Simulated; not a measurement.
```xyz
13

Si    0.769    2.162   -0.647
Al    0.446   -0.178   -1.334
C    -0.334   -1.464   -0.061
C    -0.697   -0.900    1.283
Cl   -1.401   -2.132    2.395
H    -0.535    2.773   -0.253
H     1.652    2.234    0.556
H     1.372    3.026   -1.699
H     0.843   -0.710   -2.777
H    -1.215   -1.910   -0.540
H     0.380   -2.290    0.051
H    -1.449   -0.114    1.214
H     0.168   -0.498    1.812
```

The species carries charge 0 and has multiplicity 1.

Q: List the B3LYP/def2-TZVPP orbital energies in eV. (Best estimate.)

A: The calculation gave: Occupied: -2762.03, -1798.71, -1524.67, -278.49, -276.71, -256.75, -195.83, -195.61, -195.61, -143.30, -112.66, -98.61, -98.61, -98.59, -73.42, -73.20, -73.18, -23.22, -20.07, -16.83, -14.71, -13.13, -11.94, -11.44, -10.55, -10.40, -9.64, -9.63, -8.47, -7.99, -7.84, -7.35. Lowest empty: -2.24, -0.30, -0.17, 0.44, 0.93, 1.03, 1.34, 1.98.

B3LYP here is the variant with VWN-RPA as its local correlation; programs differ in this.
